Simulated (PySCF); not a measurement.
beryllium atom (Be), singlet.

PySCF was given this input:
```python
from pyscf import gto, scf, dft

mol = gto.Mole()
mol.atom = '''
    Be    0.00000000    0.00000000    0.00000000
'''
mol.basis = 'def2-svpd'
mol.verbose = 4
mol.build()

mf = dft.RKS(mol)
mf.xc = 'revpbe'
mf.grids.atom_grid = (99, 590)
mf.grids.prune = None
mf.kernel()
```

Q: Estimate the number of basis functions that PySCF with REVPBE/def2-SVPD returns for this input.

A: 12

Q: What is the computed HOMO energy (REVPBE/def2-SVPD)?

A: -5.58 eV

Q: Give the HOMO-LUMO gap at the level REVPBE/def2-SVPD.

A: 3.51 eV
